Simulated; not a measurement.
A set of 12 reactions (ligand exchange), with CCSD(T)/CBS values in kJ/mol:

```json
{"reaction": "`C[SiH2][Te]B(O)O` + `CC[SeH]` → `CC[Se]B(O)O` + `C[SiH2][TeH]`", "ΔE": "-15.7"}
{"reaction": "`[CH3][GaH][CH2]F` + `N=C=O` → `[CH3][GaH][N]=C=O` + `CF`", "ΔE": "-126.2"}
{"reaction": "`OC([SiH3])([SiH3])S` + `BN[SiH2]F` → `BN([SiH3])[SiH2]F` + `OC([SiH3])S`", "ΔE": "-33.6"}
{"reaction": "`N[SiH2][AlH2]` + `SS` → `N[SiH2]SS` + `[AlH3]`", "ΔE": "-79.4"}
{"reaction": "`N=[C]([SiH3])[GeH3]` + `CCN[SiH2]Cl` → `CC[N]([GeH3])[SiH2]Cl` + `N=C[SiH3]`", "ΔE": "-25.2"}
{"reaction": "`O[SiH2]N[Si](O)(F)F` + `O[SiH2]S` → `O[SiH2]O[SiH2]S` + `N[Si](O)(F)F`", "ΔE": "-56.1"}
{"reaction": "`N[SiH2]CS[SiH3]` + `N[SiH](S)Cl` → `N[SiH2]S[SiH](N)Cl` + `CS[SiH3]`", "ΔE": "-76.1"}
{"reaction": "`F[Si](F)(Cl)N[SiH2]Cl` + H₂Se → `Cl[SiH2][SeH]` + `N[Si](F)(F)Cl`", "ΔE": "6.9"}
{"reaction": "`C#CB[SiH2]C` + HCl → `C[SiH2]BCl` + `C#C`", "ΔE": "-38.4"}
{"reaction": "`O/C=C(\\Cl)[SiH2]O` + `OCO` → `OCO[SiH2]O` + `O/C=C\\Cl`", "ΔE": "-88.1"}
{"reaction": "`C=C(O)B([SiH3])Cl` + `OCCO` → `OCCO[SiH3]` + `C=C(O)BCl`", "ΔE": "-107.9"}
{"reaction": "`CO[SiH2][BH][AlH2]` + `[SiH3]S` → `CO[SiH2]S[SiH3]` + `[BH2][AlH2]`", "ΔE": "-85.9"}
```

Isolated molecules relaxed with PBE0-D4/def2-TZVP; ΔE leaves out vibrations. CCSD(T)/CBS is the MP2 limit (def2-TZVPP, def2-QZVPP) plus CCSD(T) − MP2 in def2-TZVPP, frozen cores. This one scheme is used for every species. Double bonds are as drawn, so ΔE can hold a change between cis and trans. DFT in def2-TZVPP. B3LYP here is the variant with VWN-RPA as its local correlation; programs differ in this. def2 core potentials past Kr. For Ga, Ge, Se, Te outer-core shells are correlated without core-valence functions, which leaves a few kJ/mol of doubt a bond. Scalar relativity is left out up to krypton. Each species was taken in one conformer, which may not be the lowest.

Give the mean, mean absolute and largest difference (level minus CCSD(T)/CBS, kJ/mol) for: r2SCAN-D4, B3LYP-D4, ωB97X-V, ωB97M-V, B2PLYP, PBE, r2SCAN, B3LYP, HF/def2-TZVPP, MP2/def2-TZVPP, CCSD/def2-TZVPP, HF/def2-QZVPP, SCS-MP2/def2-QZVPP, MP2/CBS(def2). (An estimate is asked.)

The calculation gave: 
| level | mean | mean absolute | largest |
| --- | --- | --- | --- |
| r2SCAN-D4 | 2.5 | 4.0 | 8.6 |
| B3LYP-D4 | 1.4 | 2.6 | 8.1 |
| ωB97X-V | 0.7 | 1.6 | 3.5 |
| ωB97M-V | 0.1 | 2.3 | 5.0 |
| B2PLYP | -0.1 | 2.8 | -7.6 |
| PBE | 9.0 | 10.9 | 18.2 |
| r2SCAN | 2.7 | 4.2 | 9.3 |
| B3LYP | 2.7 | 5.2 | 11.6 |
| HF/def2-TZVPP | -7.7 | 9.7 | -28.3 |
| MP2/def2-TZVPP | -3.2 | 3.9 | -9.6 |
| CCSD/def2-TZVPP | -0.4 | 3.7 | 5.9 |
| HF/def2-QZVPP | -8.1 | 10.5 | -30.9 |
| SCS-MP2/def2-QZVPP | -3.8 | 4.5 | -12.1 |
| MP2/CBS(def2) | -3.6 | 4.5 | -13.0 |

The largest T1 diagnostic in the set is 0.018, for `N=C=O` (customary mark 0.02).

CCSD(T)/CBS is a level of theory with its own doubt, and the functionals carry their triple-zeta basis error, so these figures describe this set and don't rank the functionals.

Wall-clock times of runs on species here (2 to 16 atoms): PBE0-D4/def2-TZVPP single point (48 runs), 0.2 to 8.5 s each on 2 to 4 threads, plus one NVIDIA H100 GPU for 7 of the runs; r2SCAN-D4/def2-TZVPP single point (48 runs), 0.6 to 8 s each on 2 to 4 threads, plus one NVIDIA H100 GPU for 7 of the runs; wB97X-V/def2-TZVPP single point (48 runs), 0.6 to 51 s each on 2 to 4 threads, plus one NVIDIA H100 GPU for 7 of the runs; CCSD(T)/def2-QZVPP single point (12 runs), 0.95 s to 3.7 min each on 2 to 3 threads, plus one NVIDIA H100 GPU for 4 of the runs; PBE0-D4/def2-TZVP relaxation (48 runs), 0.65 s to 2.7 min each on 2 to 4 threads, plus one NVIDIA H100 GPU for 7 of the runs; PBE0-D4/def2-TZVP vibrational analysis (30 runs), 1.5 s to 5.7 min each on 2 to 4 threads, plus one NVIDIA H100 GPU for 2 of the runs. They ran on various AMD EPYC, Arm Neoverse and Intel Xeon processors (where recorded). Some hosts and some GPUs were shared, so the times are rough. The program was a development build.
